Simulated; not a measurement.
Calculated with an electronic-structure code (gas phase, PBE0-D4/def2-TZVP geometries, no zero-point term in ΔE). CCSD(T)/CBS adds triple-zeta CCSD(T) − MP2 to the extrapolated MP2 energy (def2 sets, frozen cores). This one scheme is used for every species. Functionals use def2-TZVPP. B3LYP here is the variant with VWN-RPA as its local correlation; programs differ in this. Each species was taken in one conformer, which may not be the lowest.

Reaction (ligand exchange at the Si–C bond): `F[SiH2]CC[SiH3]` + `CN[SiH3]` → `CN([SiH3])[SiH3]` + `CC[SiH2]F`

```
             level  ΔE (kJ/mol)  difference from CCSD(T)/CBS
         revPBE-D4        -60.3                          7.9
           BLYP-D4        -65.4                          2.8
         r2SCAN-D4        -65.6                          2.6
        r2SCANh-D4        -65.9                          2.3
           ωB97X-V        -65.3                          2.9
           ωB97M-V        -65.7                          2.5
            r2SCAN        -65.5                          2.7
             B3LYP        -65.6                          2.6
           r2SCAN0        -66.4                          1.8
             BHLYP        -69.7                         -1.5
         CAM-B3LYP        -67.2                          1.0
RPA@PBE/def2-TZVPP        -68.7                         -0.5
  CCSD(T)/def2-SVP        -67.2                          1.0
CCSD(T)/def2-TZVPP        -68.9                         -0.7
     HF/def2-QZVPP        -75.0                         -6.8
    MP2/def2-QZVPP        -71.8                         -3.6
       CCSD(T)/CBS        -68.2                            0
```

Problem. What do rigid-rotor, harmonic-oscillator terms from PBE0-D4/def2-TZVP frequencies (298.15 K, 1 bar) make of the CCSD(T)/CBS value? (An estimate is asked.)

Solution. The program gave: ΔZPE = +1.2 kJ/mol, ΔH = -67.0 kJ/mol, ΔS = -2 J/(mol·K), ΔG = -66.5 kJ/mol. Modes under 50 cm⁻¹ make the entropy rough.

Largest T1 diagnostic among the species: 0.011.

Leaving LDA and LC-ωPBE aside and taking each functional with its dispersion term where it has one, the values, not all of them listed here, spread over 12.1 kJ/mol, from BHLYP-D4 to PBE-D4. From BLYP to BHLYP (50 % exact exchange), in def2-TZVPP and without D4, ΔE moves by −6.3 kJ/mol.

CCSD(T)/CBS has its own doubt, a few kJ/mol and more with outer-core shells, so smaller differences from it don't rank the levels.

Wall times of runs on species here (10 to 14 atoms): LC-wPBE/def2-TZVPP single point (2 runs), 1.4 to 2.7 s each on 2 to 4 threads; PBE-D4/def2-TZVPP single point (4 runs), 1.3 to 4.6 s each on 2 to 4 threads; CCSD(T)/def2-SVP single point (4 runs), 2.4 to 4.2 s each on 2 to 4 threads; B97M-V/def2-TZVPP single point (4 runs), 3.7 to 11 s each on 2 to 4 threads; MP2/def2-QZVPP single point (3 runs), 12 to 35 s each on 2 to 4 threads; PBE0-D4/def2-TZVP vibrational analysis (4 runs), 87 s to 2.8 min each on 2 to 4 threads, plus one NVIDIA H100 GPU for one of the runs. They ran on various AMD EPYC and Intel Xeon processors (where recorded). Some hosts and some GPUs were shared, so the times are rough. The program was a development build.
